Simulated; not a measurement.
Reactions of CH7BFGeN (`NB(F)[CH2][GeH3]`).

Gas-phase electronic energies from the program, PBE0-D4/def2-TZVP geometries. CCSD(T)/CBS adds triple-zeta CCSD(T) − MP2 to the extrapolated MP2 energy (def2 sets, frozen cores). This one scheme is used for every species. DFT in def2-TZVPP. For Br, Ga, Ge outer-core shells are correlated without core-valence functions, which leaves a few kJ/mol of doubt a bond. Scalar relativity is left out up to krypton. Each species was taken in one conformer, which may not be the lowest.

```json
{"reaction": "`NB(F)[CH2][GeH3]` + H₂ → `CB(N)F` + GeH₄", "HF/CBS(def2) (kJ/mol)": "-55", "B2PLYP (kJ/mol)": "-36"}
{"reaction": "`NB(F)[CH2][GeH3]` + H₂ → `FB[CH2][GeH3]` + NH₃", "HF/CBS(def2) (kJ/mol)": "87", "B2PLYP (kJ/mol)": "99"}
{"reaction": "`NB(F)[CH2][GeH3]` + `C[SiH2]O` → `C[SiH2]OB(N)F` + `[CH3][GeH3]`", "HF/CBS(def2) (kJ/mol)": "-136", "B2PLYP (kJ/mol)": "-118"}
{"reaction": "`NB(F)[CH2][GeH3]` + HBr → `NB(F)Br` + `[CH3][GeH3]`", "HF/CBS(def2) (kJ/mol)": "-67", "B2PLYP (kJ/mol)": "-64"}
{"reaction": "`NB(F)[CH2][GeH3]` + `CN[SiH3]` → `C[N]([SiH3])[GeH3]` + `CB(N)F`", "HF/CBS(def2) (kJ/mol)": "-18", "B2PLYP (kJ/mol)": "-17"}
{"reaction": "`NB(F)[CH2][GeH3]` + `CC(O)=S` → `CC(=S)[O][GeH3]` + `CB(N)F`", "HF/CBS(def2) (kJ/mol)": "-16", "B2PLYP (kJ/mol)": "-8"}
{"reaction": "`NB(F)[CH2][GeH3]` + `[CH3][GaH][CH2]F` → `FB[CH2][GeH3]` + `[CH3][Ga]([NH2])[CH2]F`", "HF/CBS(def2) (kJ/mol)": "74", "B2PLYP (kJ/mol)": "69"}
{"reaction": "`NB(F)[CH2][GeH3]` → `[GeH2]` + `CB(N)F`", "HF/CBS(def2) (kJ/mol)": "128", "B2PLYP (kJ/mol)": "150"}
{"reaction": "`NB(F)[CH2][GeH3]` + `NB(O)F` → `NB(F)[O][GeH3]` + `CB(N)F`", "HF/CBS(def2) (kJ/mol)": "-64", "B2PLYP (kJ/mol)": "-50"}
{"reaction": "`NB(F)[CH2][GeH3]` + `C1=CN1` → `[GeH3][CH2]N1C=C1` + `NBF`", "HF/CBS(def2) (kJ/mol)": "79", "B2PLYP (kJ/mol)": "75"}
```

Question: Give the CCSD(T)/CBS values in the same order. (Estimate.)

Answer: The calculation gave: -25, 101, -112, -60, -16, -3, 64, 164, -41, 77 kJ/mol.

Largest T1 diagnostic: 0.017, for `CC(O)=S`.

Wall times of runs on species here (2 to 13 atoms): PBE0-D4/def2-TZVPP single point (23 runs), 0.05 to 20 s each on 2 to 4 threads, plus one NVIDIA H100 GPU for one of the runs; PBE0-D4/def2-TZVP relaxation (23 runs), 0.15 s to 3 min each on 2 to 4 threads, plus one NVIDIA H100 GPU for one of the runs; CCSD(T)/def2-TZVPP single point (23 runs), 0.1 s to 8.2 min each on 2 to 4 threads, plus one NVIDIA H100 GPU for 2 of the runs; PBE0-D4/def2-TZVP vibrational analysis (17 runs), 0.15 s to 9.5 min each on 2 to 4 threads. They ran on various AMD EPYC, Arm Neoverse and Intel Xeon processors (where recorded). Some hosts and some GPUs were shared, and the program was a development build.
